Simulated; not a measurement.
Results of a calculation; reference values are marked as such.
Db, 105 electrons, occupied as [Rn] 5f14 6d3 7s2 (the NIST ground configuration).

Code: a radial shooting solver on a logarithmic mesh with Libxc functionals. Model: scalar-relativistic Kohn-Sham, LDA (Slater exchange, VWN5 correlation), spin-unpolarised, spherical densities, finite nucleus; Fermi nuclear charge, rms radius 5.96 fm (estimated from 0.836 A^(1/3) + 0.57 fm); hard spherical wall at 3 bohr.

Energy parts (eV):
total: -1072849.28
kinetic: 1350222.43
electron-nucleus: -2799809.24
Hartree: 392690.71
exchange-correlation: -15953.18

Orbitals (lengths in bohr, moments of r in powers of bohr; <r^-3> diverges for s and p1/2; r(max) is where P^2 peaks; r(90%) holds 90 % of the orbital's charge):
orbital	occ.	eigenvalue (eV)	r(max)	<1/r>	r(90%)	<r^-3>
1s	2	-161490.2	0.006220	159.5	0.0208	-
2s	2	-31854.58	0.03883	37.70	0.0730	-
2p	6	-24975.31	0.03477	28.72	0.0743	85290
3s	2	-8356.255	0.1112	13.65	0.177	-
3p	6	-6500.710	0.1176	11.19	0.192	21820
3d	10	-5211.567	0.09689	10.19	0.181	2102
4s	2	-2274.493	0.2464	5.988	0.368	-
4p	6	-1672.029	0.2704	5.036	0.409	6142
4d	10	-1181.092	0.2729	4.529	0.431	552.3
4f	14	-700.6341	0.2314	4.186	0.429	128.8
5s	2	-529.4492	0.4960	2.808	0.725	-
5p	6	-332.4907	0.5604	2.348	0.836	1664
5d	10	-159.9051	0.6211	1.982	0.979	127.6
6s	2	-64.3238	1.025	1.194	1.60	-
6p	6	-18.5575	1.264	0.9155	2.00	259.8
5f	14	-3.0588	0.7245	1.449	1.43	17.65
6d	3	19.7260	1.686	0.7126	2.33	15.06
7s	2	26.7686	2.076	0.6981	2.49	-
7p	0	52.6217	2.243	0.7411	2.56	222.8
6f	0	57.5946	2.085	0.6977	2.50	4.939
7d	0	90.4091	2.378	0.7972	2.60	27.79

The highest occupied level is 7s at 26.769 eV. The electron density at the nucleus is 2.127e+07 e/bohr^3 (large components only).

Run time: the calculation behind this took 0.17 s of wall time on one thread (processor not recorded).
